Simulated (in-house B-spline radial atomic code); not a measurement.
Inner-shell binding energies (edges) and X-ray emission energies of free atoms and ions, as differences of relaxed hole-state energies with first-order Breit, QED and recoil terms, without correlation or multiplet splittings, in NIST's listed ground configurations. For neutral atoms such line energies lie within some 1 to 5 eV of tabulated X-ray lines (up to 20 eV for the heaviest). Removing outer electrons raises all edges nearly alike, so lines move far less than edges. K = 1s, L1 = 2s, L2 = 2p1/2, L3 = 2p3/2, M3 = 3p3/2. A dash marks a subshell that is part filled or wasn't run, or a line left out. Computed with a B-spline radial code for spherical atoms: Dirac-Hartree-Fock, average of the configuration, finite nuclei.

```csv
ion,configuration,K edge (eV),L1 edge (eV),L3 edge (eV),K-L2 (eV),K-M3 (eV)
Th,[Rn] 6d2 7s2,109651,20486.2,16308.7,89949.6,105589
Th+,[Rn] 6d1 7s2,109659,20494.7,16317.2,89949.5,105589
Th2+,[Rn] 5f1 6d1,109660,20495,16317.5,89949.9,105589
Th3+,[Rn] 5f1,109670,20505.1,16327.6,89949.8,105589
```

Time and hardware: 24 timed runs behind this took 1.4 to 3.3 s of wall time each (median 2.1 s), on one thread (processor not recorded).
